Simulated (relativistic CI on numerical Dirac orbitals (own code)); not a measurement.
**Sensitivity of the levels of Sg⁵⁵⁺ to α and to the nuclear radius**

Method of calculation: Dirac-Coulomb-Breit CI, separate exchange-only KLI orbitals for each configuration, derivatives by finite differences, unscaled Slater integrals, QED left out (own radial code, finite nucleus).

Configurations in the expansion (outside the closed core [Ar] 3d10 4p6 4d10): 4s²4f⁵, 4s²4f⁴5s, 4s²4f³5s², 4s4f⁴5s², 4f⁵5s². Levels of other configurations are missing.

With x = (α/α₀)² − 1 an excitation energy changes as ω = ω₀ + qx; K = 2q/ω₀ is the relative enhancement. Terms are leading LS components, so labels can repeat. The field-shift factor is F = δν/δ⟨r²⟩ for the transition from the lowest level.

Lowest level 4s²4f⁵ ⁴G°5/2.

```tsv
Level	ω₀ (cm⁻¹)	q (cm⁻¹)	K	F (GHz/fm²)
4s²4f⁵ ⁴G°7/2	212044	238300	2.25	58.3
4s²4f⁵ ⁶H°5/2	226424	236700	2.09	58.6
4s²4f⁵ ⁴F°3/2	234712	236200	2.01	58.9
4s²4f⁵ ⁴D°1/2	254624	240900	1.89	60.9
4s²4f⁵ ²L°15/2	258327	223100	1.73	58.5
4s²4f⁵ ²H°9/2	270199	242800	1.8	62.4
4s²4f⁵ ⁴I°11/2	283587	236500	1.67	62
4s²4f⁵ ²K°13/2	289937	235700	1.63	62.4
4s²4f⁵ ²G°7/2	309136	257800	1.67	67.3
4s²4f⁵ ²H°9/2	335529	254700	1.52	68.1
4s²4f⁵ ²D°5/2	355470	247000	1.39	67.3
4s²4f⁵ ²H°11/2	367311	254000	1.38	69.6
4s²4f⁵ ⁴P°3/2	379082	239400	1.26	67
4s²4f⁵ ⁶H°9/2	458739	459500	2	115
4s²4f⁵ ⁶F°5/2	470670	472200	2.01	118
4s²4f⁵ ⁴M°15/2	476772	464500	1.95	118
4s²4f⁵ ⁴D°7/2	482504	315300	1.31	84.2
4s²4f⁵ ⁴F°3/2	483513	473600	1.96	119
4s²4f⁵ ⁶H°11/2	483914	473900	1.96	119
4s²4f⁵ ⁶F°7/2	484180	403400	1.67	108
4s²4f⁵ ²P°1/2	488067	464600	1.9	117
4s²4f⁵ ⁴L°13/2	491375	472700	1.92	120
4s²4f⁵ ⁴M°17/2	493780	457700	1.85	117
```

At this charge energies of transitions that change n are usually good to better than 1 %, and those within a shell (Δn = 0) to a few per cent.
